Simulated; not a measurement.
Calculated with an electronic-structure code (gas phase, PBE0-D4/def2-TZVP geometries, no zero-point term in ΔE). CBS: MP2 limit from def2 TZ/QZ plus the TZ coupled-cluster correction, frozen cores. Functionals use def2-TZVPP. B3LYP here is the variant with VWN-RPA as its local correlation; programs differ in this. def2 core potentials past Kr. For Ga, In outer-core shells are correlated without core-valence functions, which leaves a few kJ/mol of doubt a bond. Scalar relativity is left out up to krypton. One conformer a species, not always the lowest.

Consider the redistribution: `[OH][InH][Cl]` + `C[N](C)[Ga]([OH])[SH]` → `C[N](C)[In]([OH])[Cl]` + `[OH][GaH][SH]`.

```csv
level,ΔE (kJ/mol)
r2SCAN-D4,38.1
B3LYP-D4,38.1
ωB97X-V,36.7
ωB97M-V,37.1
B2PLYP,34.5
PBE0,36.6
HF/CBS(def2),38.9
MP2/CBS(def2),30.6
```

Q: What does CCSD(T)/CBS give? (An estimate is asked.)

A: Computed: +32.4 kJ/mol. The listed levels differ from it by 5.7, 5.7, 4.3, 4.7, 2.1, 4.2, 6.5, -1.8 kJ/mol.

Largest T1 diagnostic among the species: 0.015.

The D4 term adds +3.7 kJ/mol with B3LYP and +2.0 kJ/mol with PBE0; it sums over pairs of atoms, weighted by their polarisabilities, and B3LYP, whose exchange is more repulsive, gets the larger term. From PBE to PBE0 (25 % exact exchange), in def2-TZVPP and without D4, ΔE moves by +3.7 kJ/mol.

CCSD(T)/CBS has its own doubt, a few kJ/mol and more with outer-core shells, so smaller differences from it don't rank the levels.

Wall times of runs on species here (5 to 14 atoms): PBE0-D4/def2-TZVPP single point (4 runs), 1.7 to 2.4 s each on 2 threads, plus one NVIDIA H100 GPU for 2 of the runs; PBE0-D4/def2-TZVP vibrational analysis (2 runs), 51 to 59 s each on 2 threads. The processor was AMD EPYC 7R13 (where recorded). Some hosts and some GPUs were shared with other jobs. The program was a development build.
